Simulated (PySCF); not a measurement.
Geometry (Å), atoms numbered from 1 in this order:
```xyz
19

Si   -1.751    0.814    1.269
N    -1.053   -0.025   -0.092
Si   -1.959   -0.735   -1.406
C     0.332   -0.031   -0.216
C     1.065   -0.148   -1.321
O     2.425   -0.160   -1.109
C     2.641   -0.041    0.295
C     1.264    0.063    0.970
H    -1.301    2.210    1.269
H    -1.336    0.157    2.514
H    -3.194    0.730    1.093
H    -3.313   -0.922   -0.899
H    -1.969    0.153   -2.573
H    -1.316   -2.009   -1.726
H     0.768   -0.226   -2.348
H     3.202   -0.922    0.626
H     3.258    0.847    0.468
H     1.139    1.006    1.506
H     1.088   -0.751    1.675
```

Theoretical values (PySCF 2.14.0 with density-fitted response routines): PBE0/pcSseg-1 with gauge-including orbitals, structure optimised with GFN2-xTB. Isolated molecule, one conformer, equivalent nuclei averaged, no relativistic terms.

**Question.** Predict the 2D correlation tables (HSQC, COSY, HMBC).

**Answer.** 

HSQC (one-bond C–H):
```
            δH          δC
    5.95 (H15)  135.2 (C5)
4.61 (H16/H17)   70.2 (C7)
3.15 (H18/H19)   37.3 (C8)
```

COSY cross peaks (H two or three bonds apart, from the bond graph; peaks can be absent where the dihedral angle is near 90°):
```
            δH              δH
4.61 (H16/H17)  3.15 (H18/H19)
```

HMBC (two and three bonds, from the bond graph):
```
                           δH                                 δC
                   5.95 (H15)   130.7 (C4), 70.2 (C7), 37.3 (C8)
4.79 (H9/H10/H11/H12/H13/H14)                         130.7 (C4)
               4.61 (H16/H17)  135.2 (C5), 130.7 (C4), 37.3 (C8)
               3.15 (H18/H19)  135.2 (C5), 130.7 (C4), 70.2 (C7)
```

Scale: TMS for ¹H (31.72 ppm) and ¹³C (186.93 ppm) (reference shieldings calculated alike).

Short H···H contacts in this conformer between protons four or more bonds apart (candidates for NOE cross peaks, intensity ∝ r⁻⁶): H10···H19 2.72 Å, H13···H15 2.77 Å.

Shifts are as computed. Against solution values, carbons near 30 ppm lie about +3 ppm off and those near 130 ppm about +5 ppm. Of 1211 compounds with measured shifts, 218 miss one by over three times the rms of a fit or turn the order of signals round; such compounds aren't used in these exercises.

The PBE0/pcSseg-1 NMR shielding run behind this (19 atoms in its input) took 59 s of wall time on one thread of Arm Neoverse N1, with a peak memory of 0.93 GiB. The host was shared with other jobs.
